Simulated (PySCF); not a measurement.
Field gradients from PBE0/pcSseg-1 densities (PySCF, non-relativistic) at GFN2-xTB geometries, isolated species, one conformer each; χzz is the principal value of largest magnitude, with Q(14N) = 0.02044 b, Q(33S) = −0.0678 b, Q(35Cl) = −0.0817 b. GFN2-xTB bond lengths can be off by several hundredths of an ångström, more for odd bonds, and the gradients follow them. The basis is small and wasn't made for field gradients, so the couplings can be 20 % off.

Task: Rank these 14N sites by the size of the quadrupole coupling, smallest first.
A. N7 (nitrile nitrogen) in `[N:1]#[C:2]/[C:3]([F:4])=[C:5](\[C:6]#[N:7])[CH2:8][Cl:9]`
B. The nitrile nitrogen of `C#CC[C@@](F)(CC#N)[SiH2]C`
C. The aniline-type nitrogen of `Cc1pcc(N(C)C)s1`
D. The silicon-bound nitrogen of `CCO[SiH2]CN(C)[SiH3]`

Result: B (4.703 MHz), A (4.921 MHz), D (5.357 MHz), C (5.988 MHz).

Task: Rank these 33S sites by the size of the quadrupole coupling, smallest first.
A. The sulfide sulfur of `C#CCS[C@H](C#N)OCC`
B. The sulfide sulfur of `C#C[C@@H]1CNC(=O)[C@H]1SC`
C. The thiocarbonyl sulfur of `CC(=S)[C@]1(C)C=C(Cl)C[SiH2]1`
D. The thiophene-type sulfur of `Cc1pcc(N(C)C)s1`

Result: D (30.08 MHz), C (45.04 MHz), B (50.03 MHz), A (52.67 MHz).

Task: These 35Cl couplings (χzz in MHz, η) are listed in rising order: (-82.79, 0.04); (-74.18, 0.04); (-38.52, 0.04). Assign them to: the alkyl chlorine of `Cl[C@H]1CC[SiH2]O[SiH2]1`; the alkyl chlorine of `N#C/C(F)=C(\C#N)CCl`; the silicon-bound chlorine of `CO[SiH2]/C=C\[SiH2]Cl`.

Result: -82.79 MHz, η 0.04: the alkyl chlorine of `N#C/C(F)=C(\C#N)CCl`; -74.18 MHz, η 0.04: the alkyl chlorine of `Cl[C@H]1CC[SiH2]O[SiH2]1`; -38.52 MHz, η 0.04: the silicon-bound chlorine of `CO[SiH2]/C=C\[SiH2]Cl`.

All sites together:

```
nucleus                                                                                site  Vzz (au)     η  χzz (MHz)
    14N  N7 (nitrile nitrogen) in [N:1]#[C:2]/[C:3]([F:4])=[C:5](\[C:6]#[N:7])[CH2:8][Cl:9]    -1.025  0.08     -4.921
    14N                                  the silicon-bound nitrogen of CCO[SiH2]CN(C)[SiH3]    -1.115  0.38     -5.357
    14N                                   the nitrile nitrogen of C#CC[C@@](F)(CC#N)[SiH2]C    -0.979  0.05     -4.703
    14N                                        the aniline-type nitrogen of Cc1pcc(N(C)C)s1    -1.247  0.05     -5.988
    33S                            the thiocarbonyl sulfur of CC(=S)[C@]1(C)C=C(Cl)C[SiH2]1    -2.827  0.10      45.04
    33S                                     the sulfide sulfur of C#C[C@@H]1CNC(=O)[C@H]1SC    -3.140  0.59      50.03
    33S                                            the sulfide sulfur of C#CCS[C@H](C#N)OCC    -3.307  0.51      52.67
    33S                                        the thiophene-type sulfur of Cc1pcc(N(C)C)s1     1.888  0.75     -30.08
   35Cl                                      the alkyl chlorine of Cl[C@H]1CC[SiH2]O[SiH2]1     3.864  0.04     -74.18
   35Cl                                           the alkyl chlorine of N#C/C(F)=C(\C#N)CCl     4.312  0.04     -82.79
   35Cl                                 the silicon-bound chlorine of CO[SiH2]/C=C\[SiH2]Cl     2.007  0.04     -38.52
```

Cost: 9 timed runs behind this (PBE0/pcSseg-1 NMR shielding; inputs of 11 to 23 atoms) took 18 s to 2.4 min of wall time each (median 57 s), on one thread of various Arm Neoverse and Intel Xeon processors (where recorded). Some hosts were shared with other jobs, which can slow a run.
